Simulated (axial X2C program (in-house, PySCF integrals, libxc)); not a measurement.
**Which molecule gave these maps?**

PBE0 fields computed with an axial X2C code built on PySCF integrals, two-component, near the equilibrium distance, one atom at z = 0.

The maps cover the half plane through the axis: z from -2.4 to 4.2 Å along the bond, ρ from 0.15 to 2.25 Å away from it.

log10 of the density in e/bohr³:

```
 ρ\z  -2.4  -1.8  -1.2  -0.6   0.0   0.6   1.2   1.8   2.4   3.0   3.6   4.2
0.15  -3.0  -2.1  -1.1   0.1   2.1   0.1  -1.0  -0.3   0.2  -0.9  -2.2  -3.2
0.45  -3.1  -2.2  -1.3  -0.3   0.6  -0.3  -1.2  -0.6  -0.3  -1.2  -2.3  -3.3
0.75  -3.2  -2.4  -1.5  -0.7  -0.3  -0.7  -1.5  -1.2  -1.0  -1.6  -2.5  -3.5
1.05  -3.4  -2.6  -1.8  -1.2  -0.9  -1.2  -1.8  -1.7  -1.6  -2.1  -2.8  -3.7
1.35  -3.6  -2.9  -2.2  -1.7  -1.5  -1.7  -2.2  -2.2  -2.2  -2.5  -3.2  -3.9
1.65  -3.8  -3.2  -2.6  -2.2  -2.0  -2.2  -2.6  -2.7  -2.7  -3.0  -3.5  -4.2
1.95  -4.1  -3.6  -3.1  -2.7  -2.6  -2.7  -3.1  -3.2  -3.2  -3.5  -3.9  -4.5
2.25  -4.5  -3.9  -3.5  -3.2  -3.1  -3.2  -3.5  -3.6  -3.7  -3.9  -4.3  -4.9
```

Electron localisation function (collinear form, no current term, damped to 0 at low density):

```
 ρ\z  -2.4  -1.8  -1.2  -0.6   0.0   0.6   1.2   1.8   2.4   3.0   3.6   4.2
0.15  0.28  0.60  0.62  0.50  0.56  0.53  0.22  0.83  0.11  0.86  0.45  0.06
0.45  0.23  0.56  0.60  0.53  0.45  0.54  0.20  0.83  0.84  0.80  0.38  0.05
0.75  0.16  0.47  0.55  0.53  0.55  0.51  0.17  0.68  0.80  0.67  0.27  0.03
1.05  0.09  0.34  0.46  0.48  0.51  0.46  0.13  0.41  0.59  0.42  0.15  0.01
1.35  0.03  0.20  0.34  0.39  0.43  0.35  0.08  0.17  0.29  0.20  0.06  0.00
1.65  0.01  0.09  0.19  0.26  0.29  0.21  0.04  0.06  0.12  0.07  0.02  0.00
1.95  0.00  0.03  0.08  0.13  0.15  0.09  0.02  0.02  0.03  0.02  0.00  0.00
2.25  0.00  0.00  0.02  0.04  0.05  0.03  0.01  0.01  0.01  0.00  0.00  0.00
```

Axial spin density in 10⁻³ e/bohr³:

```
 ρ\z  -2.4  -1.8  -1.2  -0.6  0.0   0.6   1.2   1.8    2.4  3.0   3.6  4.2
0.15  -0.1  -0.5  -1.3   2.4  1.0   4.0  -2.5  38.0  190.4  3.3  -0.1  0.0
0.45  -0.1  -0.4  -1.1   1.2  1.0   2.9  -1.5  33.0  107.7  4.7   0.0  0.0
0.75  -0.1  -0.3  -0.7  -0.1  0.5   0.7  -0.7  12.6   26.5  3.1   0.1  0.0
1.05  -0.1  -0.2  -0.4  -0.2  0.3   0.0  -0.3   3.5    6.1  1.3   0.1  0.0
1.35   0.0  -0.1  -0.2  -0.1  0.1  -0.1  -0.2   0.9    1.4  0.4   0.0  0.0
1.65   0.0  -0.1  -0.1   0.0  0.0  -0.1  -0.1   0.2    0.3  0.1   0.0  0.0
1.95   0.0   0.0   0.0   0.0  0.0   0.0  -0.1   0.0    0.1  0.0   0.0  0.0
2.25   0.0   0.0   0.0   0.0  0.0   0.0   0.0   0.0    0.0  0.0   0.0  0.0
```

Which molecule is it?
A. CnF
B. FlO
C. NhO
D. McCl

C. NhO, with Nh at z = 0 and O at z = 2.249 Å, state Ω = 3/2 (⟨Sz⟩ = 0.56, ⟨Lz⟩ = 0.94 at PBE0), basis Nh dyall-cv3z [14s16p11d8f1g], O dyall-av3z [7s6p3d2f] (cores contracted in-house). One determinant describes the state; a PBE0 search over occupations chose it and may have missed a lower one. Density functionals use the spin component along the axis (collinear). PBE0 can misorder states that lie within some tenths of an eV, so this need not be the ground state of the molecule. The nearest other 2c determinant of the search, Ω = 1/2, lies 0.08 eV up at the distance of the search. The functionals have no current-density term, which raises determinants with orbital currents, atoms included.

Time and hardware: the run behind this (2 atoms in its input) needed 17 s on one thread of Intel Xeon at 2.3 GHz. The host was shared with other jobs, which can slow a run.
